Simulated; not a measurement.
All-electron atom: Rf V in [Rn] 5f14. Method: Dirac Kohn-Sham, OLYP, spin-unpolarised, spherical densities, point nucleus; computed with a radial shooting solver on a logarithmic mesh with Libxc functionals.

Unscreened Slater integrals over Kohn-Sham orbitals (hartree). Large and small components are both included.

integral           value
F0(5f7/2,5f7/2)  0.96307
F2(5f7/2,5f7/2)  0.48084
F4(5f7/2,5f7/2)  0.31561
F6(5f7/2,5f7/2)  0.23246
F0(5f7/2,5f5/2)  0.97641
F2(5f7/2,5f5/2)  0.48761
F4(5f7/2,5f5/2)  0.32021
G2(5f7/2,5f5/2)  0.48658
G4(5f7/2,5f5/2)  0.31966
G6(5f7/2,5f5/2)  0.23554
F0(5f7/2,6p3/2)  0.70341
F2(5f7/2,6p3/2)  0.28966
G2(5f7/2,6p3/2)  0.16265
G4(5f7/2,6p3/2)  0.12415
F0(5f7/2,6p1/2)  0.80299
G4(5f7/2,6p1/2)  0.18942
F0(5f5/2,5f5/2)  0.99033
F2(5f5/2,5f5/2)  0.49512
F4(5f5/2,5f5/2)  0.32545
F0(5f5/2,6p3/2)  0.70784
F2(5f5/2,6p3/2)  0.28542
G2(5f5/2,6p3/2)  0.15333
G4(5f5/2,6p3/2)  0.11813
F0(5f5/2,6p1/2)  0.80980
G2(5f5/2,6p1/2)  0.24831
F0(6p3/2,6p3/2)  0.60549
F2(6p3/2,6p3/2)  0.33284
F0(6p3/2,6p1/2)  0.65401
G2(6p3/2,6p1/2)  0.32127
F0(6p1/2,6p1/2)  0.72359

Timing: the calculation behind this took 0.23 s of wall time on one thread (processor not recorded).
